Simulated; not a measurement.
Reaction (redistribution): `N[SiH2]P` + `C#C[SiH2]S[SiH3]` → `C#C[SiH2]P` + `N[SiH2]S[SiH3]`

Gas-phase electronic energies from the program, PBE0-D4/def2-TZVP geometries. CCSD(T)/CBS is the MP2 limit (def2-TZVPP, def2-QZVPP) plus CCSD(T) − MP2 in def2-TZVPP, frozen cores. Functionals use def2-TZVPP. B3LYP here is the variant with VWN-RPA as its local correlation; programs differ in this. Each species was taken in one conformer, which may not be the lowest.

| level | ΔE (kJ/mol) | difference from CCSD(T)/CBS |
| --- | --- | --- |
| PBE-D4 | -12.4 | -1.0 |
| r2SCAN-D4 | -12.7 | -1.3 |
| PBE0-D4 | -12.1 | -0.7 |
| B3LYP-D4 | -10.9 | 0.5 |
| ωB97X-V | -11.4 | 0.0 |
| ωB97M-V | -11.4 | 0.0 |
| B2PLYP | -13.0 | -1.6 |
| PBE | -14.4 | -3.0 |
| r2SCAN | -13.3 | -1.9 |
| HF/def2-TZVPP | -13.7 | -2.3 |
| MP2/def2-TZVPP | -10.9 | 0.5 |
| CCSD/def2-TZVPP | -11.9 | -0.5 |
| CCSD(T)/def2-TZVPP | -11.8 | -0.4 |
| HF/def2-QZVPP | -13.6 | -2.2 |
| MP2/def2-QZVPP | -10.7 | 0.7 |
| MP2/CBS(def2) | -10.6 | 0.8 |
| CCSD(T)/CBS | -11.4 | 0 |

Largest T1 diagnostic among the species: 0.014.

The D4 term adds +3.3 kJ/mol with B3LYP and +1.9 kJ/mol with PBE0; it sums over pairs of atoms, weighted by their polarisabilities, and B3LYP, whose exchange is more repulsive, gets the larger term.

CCSD(T)/CBS has its own doubt, a few kJ/mol and more with outer-core shells, so smaller differences from it don't rank the levels.

Wall-clock times of runs on species here (9 to 11 atoms): PBE-D4/def2-TZVPP single point (4 runs), 2.4 to 3.5 s each on 2 to 4 threads; PBE0-D4/def2-TZVP vibrational analysis (2 runs), 77 s to 2.7 min each on 2 threads. They ran on Arm Neoverse V1 or Arm Neoverse V2. The hosts were shared, so the times are rough. The program was a development build.
